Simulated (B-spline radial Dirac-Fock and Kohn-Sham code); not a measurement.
**Magnetic form factor of the 4d shell of Cm⁵³⁺**

System: the Cm⁵³⁺ ion, 1s2 2s2 2p6 3s2 3p6 3d10 4s2 4p6 4d7.

The run's input, task.json:

```json
{"items": [{
  "Z": 96,
  "q": 53,
  "cfg": [[1, 0, 2], [2, 0, 2], [2, 1, 6], [3, 0, 2], [3, 1, 6], [3, 2, 10], [4, 0, 2], [4, 1, 6], [4, 2, 7]],
  "A": 247,
  "rrms": 5.8153,
  "do": ["scatter"],
  "s": [0.0, 0.05, 0.1, 0.15, 0.2, 0.25, 0.3, 0.35, 0.4, 0.45, 0.5, 0.6, 0.7, 0.8, 0.9, 1.0, 1.1, 1.2, 1.4, 1.6, 1.8, 2.0, 2.5, 3.0, 3.5, 4.0, 5.0, 6.0],
  "pz": [0, 0.1, 0.2, 0.3, 0.4, 0.5, 0.6, 0.8, 1.0, 1.2, 1.4, 1.6, 1.8, 2.0, 2.5, 3.0, 4.0, 5.0, 7.0, 10.0, 15.0, 20.0, 30.0, 40.0, 60.0, 100.0],
  "hv_scatter": [5000, 8047.8, 17479.3, 20000, 50000, 100000, 200000, 500000]
}]}
```

Launch: `python xray_run.py task.json out`

Model: configuration-average Dirac-Fock orbitals. Program: a radial B-spline solver. ⟨j_K⟩ is the integral of the 4d radial density with the spherical Bessel function j_K(4πsr), s = sin θ/λ.

```
s (Å⁻¹)    ⟨j0⟩    ⟨j2⟩    ⟨j4⟩
      0  1.0000  0.0000  0.0000
   0.05  0.9982  0.0007  0.0000
    0.1  0.9927  0.0029  0.0000
   0.15  0.9836  0.0065  0.0000
    0.2  0.9711  0.0115  0.0000
   0.25  0.9551  0.0178  0.0001
    0.3  0.9360  0.0253  0.0002
   0.35  0.9137  0.0339  0.0004
    0.4  0.8887  0.0436  0.0007
   0.45  0.8610  0.0541  0.0011
    0.5  0.8309  0.0653  0.0017
    0.6  0.7647  0.0894  0.0034
    0.7  0.6924  0.1147  0.0060
    0.8  0.6163  0.1399  0.0096
    0.9  0.5388  0.1638  0.0144
      1  0.4619  0.1855  0.0205
    1.1  0.3877  0.2039  0.0278
    1.2  0.3179  0.2185  0.0361
    1.4  0.1965  0.2346  0.0554
    1.6  0.1040  0.2328  0.0762
```

Radial moments of the shell: ⟨r²⟩ = 0.09937, ⟨r⁴⟩ = 0.01443, ⟨r⁶⟩ = 0.002747 in powers of bohr.

Values without a named source are computed, but for edge energies of neutral atoms, which are taken from tables.
